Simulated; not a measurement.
Reading a saddle point

A first-order saddle point of CH$_{6}$ClNSi, singlet, PBE0-D4/def2-TZVP, with one imaginary mode of 1511i cm⁻¹:

```xyz
10
angstrom
Si -0.6410 0.0611 -1.5648
Cl 1.0318 0.1010 -2.8240
H -1.4073 0.8781 -0.3755
N -0.1658 0.5563 0.1405
C 0.3632 -0.2632 1.2282
H -0.8319 -1.3982 -1.2996
H 0.1581 1.5165 0.1846
H -0.1369 -1.2303 1.2164
H 0.1919 0.2067 2.1984
H 1.4379 -0.4278 1.0957
```

Basis: def2-TZVPP and def2-QZVPP; cores frozen in the correlated methods. Extrapolation: Hartree–Fock as exp(−7.88 √X), correlation as X^−2.97.

(1) Which contacts change along the imaginary mode, and what lies on either side? (A judgement: the text doesn't fix the answer.)

(2) Which side is lower, and how far does the saddle lie above each? (To be estimated.)

T1 diagnostic: at most 0.013. The restricted Hartree–Fock reference is unstable towards an unrestricted one at one or more of these structures.

## Answers

(1) By the calculation: The step is CH₅N ([CH3][NH2]) + SiHCl ([SiH][Cl]) → CH₆ClNSi ([CH3][NH][SiH2][Cl]), with the molecules in contact on both sides. Shortening one way: Si1–H3, Si1–N4; lengthening the same way: H3–N4.
```tsv
pair	one side (Å)	saddle (Å)	other side (Å)
Si1–H3	2.51	1.63	1.48
Si1–N4	2.02	1.84	1.70
H3–N4	1.02	1.38	2.57
```

(2) The calculation gives: The side with Si1–H3, Si1–N4 short is lower by 133.9 kJ/mol; the saddle lies 300.2 kJ/mol above it and 166.3 kJ/mol above the other (CCSD(T) at an estimated basis limit (MP2 extrapolated from triple and quadruple zeta, plus CCSD(T) − MP2 in triple zeta); electronic energies).

Losses and insertions of silylenes and their heavier kin drive the gas-phase chemistry of silicon and germanium vapour deposition.

Labels in which every atom is bracketed show which atoms are joined, not bond orders.

For scale, one of the runs: CCSD(T)/def2-TZVPP, 230 basis functions, launched by `dft run in.yaml --threads 4 --pin off --events-out ev --progress --plain --max-ram 9574MiB`. The run took 79 s on 4 CPU threads of an Arm Neoverse V1 (shared host), with 3.8 GiB of host memory at its peak.
